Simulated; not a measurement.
The input:
Input:
```yaml
crystal:
  periodic: [false, false, false]
  atoms:
    - {symbol: C, position_ang: [-0.00551819, 0.03208200, 0.61232370]}
    - {symbol: C, position_ang: [-0.01710497, 0.04493818, -0.61130026]}
    - {symbol: H, position_ang: [0.05212052, -0.21358621, -1.66624117]}
    - {symbol: H, position_ang: [0.08361842, -0.24853489, 1.66010049]}
basis:
  gaussian:
    orbitals: cc-pVDZ
hamiltonian:
  xc: b3lyp
total_charge: 1
magnetization: {spin_polarized: true, initial_magnetization: 1}
```

Question: Give the <S^2> at the level B3LYP/cc-pVDZ.

Answer: 0.752

Question: Give the total energy at the level B3LYP/cc-pVDZ.

Answer: -153.835429 Ry

Question: Give the number of basis functions at the level B3LYP/cc-pVDZ.

Answer: 38
